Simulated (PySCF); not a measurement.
**Pu⁷⁷⁺: ionisation energy**

Pu⁷⁷⁺ [Ne] 3s2 3p5 (2P) → Pu⁷⁸⁺ [Ne] 3s2 3p4 (3P), as a difference of total energies. All numbers are calculated (PySCF 2.14, scalar relativity by spin-free X2C-1e, in an uncontracted even-tempered set (16 s from 27 bohr⁻², ratio 2.5; 13 p from 35 bohr⁻², ratio 2.5; 4 d from 140 bohr⁻², ratio 2.7; 4 f from 210 bohr⁻², ratio 2.7)). Correlated levels: outer shells: 1s2 frozen; virtual orbitals above 40 to 60 times the deepest correlated orbital energy dropped. The calculations carry no spin-orbit coupling.

```
                method  ionisation energy (eV)
                   UHF                 10726.5
                   LDA                 10727.5
                   PBE                 10729.4
                  PBE0                 10729.2
                r2SCAN                 10730.3
               r2SCANh                 10730.1
                M06-2X                 10730.2
    MP2 (outer shells)                 10727.8
SCS-MP2 (outer shells)                 10727.7
```

Spin-orbit coupling is strong in these open shells (close to jj coupling). The scalar numbers leave it out and a first-order estimate fails, so it can dominate the gap to the real levels.

Breit and QED terms and the two-electron picture change are absent.

For comparison: 10390 ± 120 eV (theoretical estimate listed by NIST; NIST Atomic Spectra Database, ionization energies).
